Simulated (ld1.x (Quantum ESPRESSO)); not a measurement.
Pseudopotential generation for californium: TM, PBE, scalar-relativistic.

```json
{
  "Element": "Cf (Z = 98)",
  "Generator": "ld1.x (Quantum ESPRESSO) 7.5",
  "Type": "norm-conserving Troullier–Martins (Kleinman–Bylander form)",
  "Functional": "PBE",
  "Relativity": "scalar-relativistic",
  "Frozen core": "[Xe] 4f14 5d10 6s2",
  "Valence charge": "18",
  "Reference configuration": "5f9 6p6 6d1 7s2 7p0",
  "Partial waves": "7s (bound): rc 3.15 bohr; 6p (bound): rc 2.20 bohr; 5f (bound): rc 1.00 bohr; 6d (bound): rc 3.60 bohr",
  "Local potential": "the d channel",
  "Core correction": "none"
}
```

All-electron outer shells of the reference configuration (PBE, scalar-relativistic, ld1.x):

| shell | level (eV) | outermost node (bohr) | outermost maximum (bohr) |
| --- | --- | --- | --- |
| 5d | -131.68 | 0.39 | 0.71 |
| 6s | -60.13 | 0.69 | 1.18 |
| 6p | -27.11 | 0.79 | 1.42 |
| 5f | -8.32 | 0.38 | 0.86 |
| 7s | -4.69 | 1.54 | 3.13 |
| 6d | -1.81 | 0.94 | 2.20 |
| 7p | -1.10 | 2.00 | 4.72 |

Calculated quality:

| Quantity | Value |
| --- | --- |
| Cutoffs needed | 200 Ry and 230 Ry (the cutoffs (Ry, on a coarse ladder) from which the occupation-weighted sum of valence levels, in a spherical-Bessel basis at the reference potential, stays within 10 and 1 mRy of its value at 400 Ry) |
| Ghost test | ghost state, extra bound levels that the all-electron valence spectrum of the same l lacks: s at -9.1 eV; a true bound ghost makes a file unfit for plane-wave use (spherical-Bessel basis up to 400 Ry, 20 bohr box) |
| Configuration tests | 3 of 7 tests not solved or not reliable; not counted: 5f10 6p6 6d0 7s2 7p0 (solver errors, printed error -2453 eV); 5f10 6p6 6d0 7s1 7p0 (pseudo-atom not self-consistent, printed error +88.6 eV); 5f10 6p6 6d0 7s1 7p1 (solver errors, printed error -2649 eV) |

Generation and tests took about 6.3 s on one core of a shared server CPU.
